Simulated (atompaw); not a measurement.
PBE PAW (atompaw) dataset for Mo, scalar-relativistic all-electron reference.

```
Element                 : molybdenum (Mo)
Generator               : atompaw 4.2.0.5
Type                    : PAW
Functional              : PBE
Relativity              : scalar-relativistic
Frozen core             : [Kr]
Valence charge          : 6
Reference configuration : 4d5 5s1 5p0
Partial waves           : 5s (bound): rc 2.30 bohr; 5s channel at 0.35 Ry: rc 2.30 bohr; 5p (bound, empty): rc 3.00 bohr; 5p channel at 1.05 Ry: rc 3.00 bohr; 4d (bound): rc 1.45 bohr; 4d channel at 4.75 Ry: rc 3.00 bohr
Local potential         : troulliermartins scheme with l = 3 at 1 Ry, radius 2.95 bohr
Core correction         : smooth core density matched at 2.70 bohr
Augmentation charge     : sinc compensation charge, radius 2.60 bohr; PAW radius 3.00 bohr; waves and projectors: custom rrkj gramschmidtortho
```

Problem. Does the generator finish with these settings?

Solution. No. atompaw 4.2.0.5 stopped with "atompaw: The overlap operator has at least one negative eigenvalue!": the overlap operator built from these waves and projectors is not positive definite.

Timing: the atompaw run behind this lasted 3.5 s of wall time on one thread (processor not recorded).
